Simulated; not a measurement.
Reactions of C2H4Cl2Si, SMILES `Cl[Si]1(Cl)CC1`.

Computed with an electronic-structure code on PBE0-D4/def2-TZVP structures; ΔE is electronic, products minus reactants. CBS: MP2 limit from def2 TZ/QZ plus the TZ coupled-cluster correction, frozen cores. This one scheme is used for every species, atoms too. For atomizations the MP2-based limit and the directly extrapolated one differ by several kJ/mol either way, and by 10 to 25 for some Ge, Se and Sn compounds, so smaller differences from it don't rank the levels. Functionals use def2-TZVPP. No spin–orbit coupling; open shells (•) take unrestricted orbitals. Spin–orbit coupling would lower the free atoms: a little for C, Cl, Si. For Br, Ge outer-core shells are correlated without core-valence functions, so the limit isn't a true one: a few kJ/mol of doubt a bond, and 10 to 20 or more in all where bonds break to atoms. Scalar relativity is left out up to krypton. One conformer a species, not always the lowest.

| reaction | PBE0-D4 (kJ/mol) | MP2/CBS(def2) (kJ/mol) | CCSD/CBS(def2) (kJ/mol) | CCSD(T)/CBS(def2) (kJ/mol) |
| --- | --- | --- | --- | --- |
| `Cl[Si]1(Cl)CC1` + `C[SiH2][SiH2]C` → `Cl[SiH]1CC1` + `C[SiH2][SiH](C)Cl` | -12 | -13 | -13 | -13 |
| `Cl[Si]1(Cl)CC1` → `Cl[C@@H]1[SiH2][C@H]1Cl` | 319 | 332 | 326 | 322 |
| `Cl[Si]1(Cl)CC1` → `Cl[C@H]1C[Si@@H]1Cl` | 158 | 165 | 161 | 160 |
| `Cl[Si]1(Cl)CC1` + H₂ → `Cl[SiH]1CC1` + HCl | 71 | 82 | 67 | 72 |
| `Cl[Si]1(Cl)CC1` + `FC(F)Br` → `Cl[Si]1(Br)CC1` + `FC(F)Cl` | -2 | -3 | -2 | -2 |
| `Cl[Si]1(Cl)CC1` + CH₄ → `C[Si]1(Cl)CC1` + HCl | 88 | 93 | 88 | 88 |
| `Cl[Si]1(Cl)CC1` + HBr → `Cl[Si]1(Br)CC1` + HCl | 1 | -2 | 0 | 0 |
| `Cl[Si]1(Cl)CC1` → 2 C• + 2 Cl• + 4 H• + Si• | 3359 | 3409 | 3270 | 3326 |
| `Cl[Si]1(Cl)CC1` + `[CH3][GeH]([Cl])[C]#N` → `C[Si]1(Cl)CC1` + `N#[C][GeH]([Cl])[Cl]` | 21 | 28 | 26 | 26 |

Largest T1 diagnostic: 0.012, for Si•.

Wall times of runs on species here (2 to 14 atoms): PBE0-D4/def2-TZVPP single point (16 runs), 0.05 to 4.1 s each on 2 to 4 threads, plus one NVIDIA H100 GPU for one of the runs; CCSD(T)/def2-TZVPP single point (16 runs), 0.1 s to 3.3 min each on 2 to 4 threads, plus one NVIDIA H100 GPU for one of the runs. They ran on various AMD EPYC, Arm Neoverse and Intel Xeon processors (where recorded). Some hosts and some GPUs were shared with other jobs. The program was a development build.
